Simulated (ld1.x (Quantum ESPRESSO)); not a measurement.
# LDA (PZ) ultrasoft dataset for Ta (Z = 73), fully relativistic all-electron reference.

The input file (ld1.x (Quantum ESPRESSO) 7.5):

```
&input
   title='Ta', zed=73., rel=2, dft='PZ', iswitch=3,
   config='[Xe] 4f14 5d3 6s2 6p0', rel_dist='average',
   nld=7, rlderiv=3.35, eminld=-7.0, emaxld=5.0, deld=0.02
 /
 &inputp
   pseudotype=3, tm=.true., lloc=-1, rcloc=2.65,
   nlcc=.true., new_core_ps=.true., rcore=0.55,
   which_augfun='PSQ', rmatch_augfun=0.95,
   file_pseudopw='Ta.UPF', file_wfcaegen='ae.wfc', file_wfcncgen='nc.wfc', file_beta='beta', file_chi='chi', file_wfcusgen='us.wfc'
 /
8
5S  1  0   2.00   0.00  1.40  1.50  0.0
6S  2  0   2.00   0.00  1.40  1.50  0.0
5P  2  1   6.00   0.00  1.95  2.70  0.0
6P  3  1   0.00   0.00  1.95  2.70  0.0
5D  3  2   3.00   0.00  2.50  3.10  0.0
5D  3  2   0.00   2.90  2.50  3.10  0.0
4F  4  3  14.00   0.00  1.00  1.20  0.0
4F  4  3   0.00   0.50  1.00  1.20  0.0
 &test
   configts(1)='4f14 5s2 5p6 5d3 6s2 6p0'
 /
```

Command:

```bash
ld1.x < Ta.in > Ta.out
```

Output (shortened: banner, matrices, multipoles, cross overlaps and the repeated all-electron block are left out):

```
[... start of the log left out ...]

     Wfc 6P LC norm =  0.99997748 SC norm =  0.00002240 missing  0.00000013

     Wfc 6P LC norm =  0.99998181 SC norm =  0.00001560 missing  0.00000260

     Wfc 5D LC norm =  0.99989186 SC norm =  0.00010812 missing  0.00000002

     Wfc 5D LC norm =  0.99990134 SC norm =  0.00009713 missing  0.00000153

     Wfc 4F LC norm =  0.99908660 SC norm =  0.00091340 missing  0.00000000

     Wfc 4F LC norm =  0.99910806 SC norm =  0.00089194 missing  0.00000000
      Wfc-us  5S rcutus= 1.506  Estimated cut-off energy=    23.27 Ry
      Wfc-us  6S rcutus= 1.506  Estimated cut-off energy=    43.37 Ry
      Wfc-us  5P rcutus= 2.677  Estimated cut-off energy=    12.63 Ry
      Wfc-us  5P rcutus= 2.677  Estimated cut-off energy=    12.42 Ry
      Wfc-us  6P rcutus= 2.677  Estimated cut-off energy=     9.78 Ry
      Wfc-us  6P rcutus= 2.677  Estimated cut-off energy=    23.30 Ry
      Wfc-us  5D rcutus= 3.110  Estimated cut-off energy=    12.14 Ry
      Wfc-us  5D rcutus= 3.110  Estimated cut-off energy=    12.09 Ry
      Wfc-us  5D rcutus= 3.110  Estimated cut-off energy=    13.42 Ry
      Wfc-us  5D rcutus= 3.110  Estimated cut-off energy=    13.23 Ry
      Wfc-us  4F rcutus= 1.203  Estimated cut-off energy=   111.61 Ry
      Wfc-us  4F rcutus= 1.203  Estimated cut-off energy=   111.45 Ry
      Wfc-us  4F rcutus= 1.203  Estimated cut-off energy=   185.30 Ry
      Wfc-us  4F rcutus= 1.203  Estimated cut-off energy=   183.78 Ry

     Q pseudized with Bessel functions
     Expected ecutrho=     643.8349 due to l1=  3   l2=  3

 %%%%%%%%%%%%%%%%%%%%%%%%%%%%%%%%%%%%%%%%%%%%%%%%%%%%%%%%%%%%%%%%%%%%%%%%%%%%%%
     Error in routine chargeps (1):
     negative rho
 %%%%%%%%%%%%%%%%%%%%%%%%%%%%%%%%%%%%%%%%%%%%%%%%%%%%%%%%%%%%%%%%%%%%%%%%%%%%%%

     stopping ...
```

The run stopped because the spherical valence density built from the smooth waves and the augmentation charge turned negative at some radius.

The run took about 0.25 s on one core of a shared server CPU.
